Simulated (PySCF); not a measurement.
Species: 2,3,4-trimethylpentane, C8H18.
Atom-mapped SMILES: `[CH3:1][CH:2]([CH3:3])[CH:4]([CH3:5])[CH:6]([CH3:7])[CH3:8]` (hydrogens: H9, H10, H11 on C1; H12 on C2; H13, H14, H15 on C3; H16 on C4; H17, H18, H19 on C5; H20 on C6; H21, H22, H23 on C7; H24, H25, H26 on C8)

Computed, not measured: PBE0-D3(BJ)/def2-SVP geometry optimisation, gas phase (PySCF).

Q: What internal coordinates does the optimisation give?

A: 
| bond | length (Å) | order |
| --- | --- | --- |
| C1–C2, C6–C7 | 1.527 | single |
| C2–C3, C6–C8 | 1.527 | single |
| C2–C4, C4–C6 | 1.545 | single |
| C4–C5 | 1.528 | single |
| C1–H9 and 5 like bonds | 1.101 | single |
| C2–H12, C6–H20 | 1.105 | single |
| C3–H13 and 5 like bonds | 1.101 | single |
| C4–H16 | 1.108 | single |
| C5–H17, C5–H18, C5–H19 | 1.100 | single |

Bonds in one row agree within 0.01 Å and their mean is given. Orders are formal, as drawn. A selection of angles:
| angle | degrees |
| --- | --- |
| C1–C2–C3 | 109.4 |
| C1–C2–C4 | 111.8 |
| C3–C2–C4 | 112.9 |
| C2–C4–C5 | 111.4 |
| C2–C4–C6 | 113.4 |
| C4–C6–C7 | 113.5 |
| C4–C6–C8 | 112.2 |
| C7–C6–C8 | 110.8 |

Torsions: C1–C2–C4–C5 59° (synclinal); C2–C4–C6–C7 -63° (synclinal). The mirror-image conformer, all signs reversed, is as good.

The C–C distances run from 1.526 Å (C6–C7, drawn single) to 1.546 Å (C4–C6, drawn single), a spread of 0.020 Å. Of the pairs four or more bonds apart, H13···H20 is among the closest relative to their van der Waals radii: 2.09 Å, 87 % of the sum of Bondi's values.

Point group: C1 (no symmetry element, even within 0.4 Å). PBE0-D3(BJ)/def2-SVP frequencies: not computed here. One conformer, not necessarily the lowest.

The run took 2.4 min on one thread, Arm Neoverse V2 (aarch64), no GPU, shared host, and the process peaked at 0.91 GiB of memory. This is the geometry optimisation.
